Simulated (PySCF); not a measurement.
Complete the table, then read it.

```tsv
no.	species (SMILES)	atoms	electrons	dipole moment (D)	HOMO energy (eV)	LUMO energy (eV)	smallest rotational constant (GHz)
1	CCO[Si@@H](O)c1cccs1	20	92	1.06	-6.97	?	0.511
2	CC(C)P(C)C[SiH3]	22	74	1.47	-6.53	0.75	?
3	C=CC(=C)C[SiH2]N(C)C	24	78	1.01	-6.20	-0.77	?
4	C1CC([C@@H]2CN[SiH2]C2)C1	24	78	0.86	-6.45	?	0.642
5	CC1CC(=CCC#N)C1	20	66	4.45	-7.37	-0.20	0.721
6	C=CCC1=C[C@H](C)[SiH2]CO1	24	84	1.14	-6.19	0.31	0.553
7	CCc1cccc(O)c1	19	66	1.04	-6.46	-0.11	0.904
8	CSc1cnnc(C#N)c1C	18	86	7.43	-7.12	-2.08	0.501
9	CSC1=CC(=O)[C@]1(C)O[SiH3]	20	92	3.73	?	-1.37	0.620
```

Levels: PBE0/pcSseg-1 for dipole moment, HOMO energy and LUMO energy; GFN2-xTB for smallest rotational constant. Geometries: GFN2-xTB. Each SMILES stands for a single optimised conformer of the isolated species, non-relativistic unless stated; the electronic structure was computed with PySCF and density fitting.

The conformers computed, where there is a choice (atom-mapped SMILES and torsion angles):
- `[CH3:1][CH2:2][O:3][Si@@H:4]([OH:5])[c:6]1[cH:7][cH:8][cH:9][s:10]1`: C1–C2–O3–Si4 157°, C2–O3–Si4–O5 -176°, O3–Si4–C6–C7 -128°, H–O5–Si4–O3 -32°
- `[CH3:1][CH:2]([CH3:3])[P:4]([CH3:5])[CH2:6][SiH3:7]`: C1–C2–P4–C5 -63°, C2–P4–C6–Si7 176°
- `[CH2:1]=[CH:2][C:3](=[CH2:4])[CH2:5][SiH2:6][N:7]([CH3:8])[CH3:9]`: C1–C2–C3–C4 175°, C2–C3–C5–Si6 85°, C3–C5–Si6–N7 176°, C5–Si6–N7–C8 40°
- `[CH3:1][CH:2]1[CH2:3][C:4](=[CH:5][CH2:6][C:7]#[N:8])[CH2:9]1`: C4–C5–C6–C7 -106°
- `[CH3:1][CH2:2][c:3]1[cH:4][cH:5][cH:6][c:7]([OH:8])[cH:9]1`: C1–C2–C3–C4 -87°, H–O8–C7–C6 0°
- `[CH3:1][S:2][c:3]1[cH:4][n:5][n:6][c:7]([C:8]#[N:9])[c:10]1[CH3:11]`: C1–S2–C3–C4 0°
- `[CH3:1][S:2][C:3]1=[CH:4][C:5](=[O:6])[C@:7]1([CH3:8])[O:9][SiH3:10]`: C1–S2–C3–C4 176°, C5–C7–O9–Si10 35°

The conformers of `C1CC([C@@H]2CN[SiH2]C2)C1` and `C=CCC1=C[C@H](C)[SiH2]CO1` aren't listed.

**Question.** Row 1: the LUMO energy?

**Answer.** -0.68 eV.

**Question.** Row 2: the smallest rotational constant?

**Answer.** 0.773 GHz.

**Question.** What is the smallest rotational constant in row 3?

**Answer.** 0.619 GHz.

**Question.** Row 4: the LUMO energy?

**Answer.** 0.91 eV.

**Question.** What is the HOMO energy in row 9?

**Answer.** -6.98 eV.

**Question.** In the completed table, which rows hold the lowest and the highest LUMO energy, and what is the mean?

**Answer.** Row 8 the lowest (-2.08 eV), row 4 the highest (0.91 eV); the mean over the 9 rows is -0.36 eV.

**Question.** In the completed table, which rows hold the lowest and the highest HOMO energy, and what is the mean?

**Answer.** Row 5 the lowest (-7.37 eV), row 6 the highest (-6.19 eV); the mean over the 9 rows is -6.70 eV.

**Question.** What is the HOMO–LUMO gap, row by row?

**Answer.** row 1: 6.29, row 2: 7.28, row 3: 5.43, row 4: 7.36, row 5: 7.17, row 6: 6.50, row 7: 6.35, row 8: 5.04, row 9: 5.61 eV.

Run times: 9 timed runs behind this (PBE0/pcSseg-1 NMR shielding; inputs of 18 to 24 atoms) took 34 s to 2.9 min of wall time each (median 62 s), on one thread of various Arm Neoverse and Intel Xeon processors (where recorded). Some hosts were shared with other jobs.
